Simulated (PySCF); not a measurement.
## Löwdin shares of the frontier orbitals

Compound: C3H7N3OSi2.
Cartesian coordinates in Å at the GFN2-xTB level; atoms count from 1:
```
atom  x, y, z in Å
Si1   -1.603    2.256    0.273
O2    -1.094    0.679    0.157
C3     0.170    0.351   -0.012
N4     1.075    1.308   -0.095
N5     2.331    0.976   -0.262
C6     2.644   -0.294   -0.342
N7     1.792   -1.319   -0.268
C8     0.522   -1.015   -0.099
Si9   -0.829   -2.330    0.028
H10   -0.980    2.874    1.437
H11   -3.021    1.966    0.440
H12   -1.280    2.955   -0.964
H13    3.689   -0.532   -0.480
H14   -1.472   -2.161    1.331
H15   -0.176   -3.627   -0.099
H16   -1.776   -2.079   -1.058
```

Theory: TDDFT wB97X-D/def2-SVPD, vertical, gas phase, core orbitals frozen in the response (PySCF).

Frontier orbitals with the atoms that hold most of them (Löwdin shares over 4%, at most four atoms; ? is withheld):

```tsv
orbital	ε (eV)	atoms
LUMO+2	1.63	Si1 30%, Si9 13%, H10 8%, H12 8%
LUMO+1	0.71	C3 21%, C6 20%, N7 12%, N5 12%
LUMO	-0.53	N7 22%, C8 22%, N4 19%, N5 18%
HOMO	-8.85	?
HOMO-1	-9.83	?
HOMO-2	-11.12	N7 42%, N5 14%, N4 11%, C6 9%
HOMO-3	-11.73	Si9 18%, N7 14%, H16 11%, H14 11%
```

(1) Give the leading atoms of the HOMO.

(2) Give the leading atoms of the HOMO-1.

(3) How does S1 compare with the orbital gap of 8.32 eV?

(4) One configuration dominates each of S1, S2, S3, S4, S6 and S7. Which, and how do the shares of the two leading atoms of either orbital change from the occupied to the empty one?

## Answers

(1) N5 (bonded to C and N) 30%; N4 (bonded to C and N) 23%; N7 (bonded to 2 C) 18%; C3 (bonded to C, N and O) 7%. By element: nitrogen 71%, carbon 7% or more.

(2) O2 (bonded to C and Si) 21%; C6 (bonded to 2 N and H) 15%; N5 (bonded to C and N) 13%; C3 (bonded to C, N and O) 13%. By element: carbon 28% or more, oxygen 21%, nitrogen 13% or more.

(3) S1 is at 3.10 eV (f = 0.0053), 5.21 eV below the gap, made of HOMO→LUMO (98%). Without the coupling terms of the response equations the lowest excitation would equal the gap.

(4) 
- S1 (3.10 eV, f 0.0053), HOMO→LUMO (98%): N5 30% → 18%, N4 23% → 19%, N7 18% → 22%, C8 at most 8% → 22%
- S2 (4.36 eV, f 0.0000), HOMO→LUMO+1 (98%): N5 30% → 12%, N4 23% → at most 12%, C3 7% → 21%, C6 at most 8% → 20%
- S3 (5.04 eV, f 0.121), HOMO-1→LUMO (93%): O2 21% → at most 18%, C6 15% → at most 18%, N7 at most 13% → 22%, C8 at most 13% → 22%
- S4 (5.40 eV, f 0.0001), HOMO-2→LUMO (94%): N7 42% → 22%, N5 14% → 18%, C8 at most 10% → 22%
- S6 (6.32 eV, f 0.143), HOMO-1→LUMO+1 (86%): O2 21% → at most 12%, C6 15% → 20%, C3 13% → 21%
- S7 (6.75 eV, f 0.0007), HOMO-2→LUMO+1 (94%): N7 42% → 12%, N5 14% → 12%, C3 at most 10% → 21%, C6 9% → 20%

Löwdin shares depend on the basis, the more so with diffuse functions.

Hardware: one thread, Arm Neoverse N1 (aarch64), shared host. Cost: 2.2 min wall (grids of density and orbitals included), 1.1 GiB resident at most.

One conformer stands for the species.
